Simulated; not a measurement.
The structure below was handed to an optimiser as a first guess. [TaBr4]+ (intended: SMILES [Br][Ta+]([Br])([Br])[Br]), bond Ta1-Br3 stretched by 1.4 A.

```xyz
5

Ta    -0.0857    -0.0333    -0.2685
Br     1.8031    -0.6060    -1.6002
Br     1.0231     0.4324     3.3214
Br    -1.0463     1.9903    -1.0751
Br    -1.6942    -1.7832    -0.3776
```
Charge +1, spin multiplicity 1.

Task: What does the optimisation end at, by PBE0/def2-TZVP with def2 ECPs, restricted as run?

Result: After 8 energy evaluations the energy has fallen by 98.2 kcal/mol and the intended bonds are there. Against the start: Newly counted as bonds: Ta1–Br3 (3.79 → 2.36 Å). The end point (Td): minimum.

Final geometry:
Bonds (Å): Ta1–Br2 2.359, Ta1–Br3 2.359, Ta1–Br4 2.359, Ta1–Br5 2.359; angles (°): Br2–Ta1–Br3 109.5, Br2–Ta1–Br4 109.5, Br2–Ta1–Br5 109.5, Br3–Ta1–Br4 109.5, Br3–Ta1–Br5 109.5, Br4–Ta1–Br5 109.5.

Spin–orbit coupling is left out, which matters for heavy atoms. Bonds are judged by distance (1.2 times the sum of covalent radii, 1.32 for bridging hydrogen, 1.5 where pieces are held stiffly; atoms across a flat four-ring of two O, N, S or halogen bridges, and doubly bridged s-block atoms, are not joined).
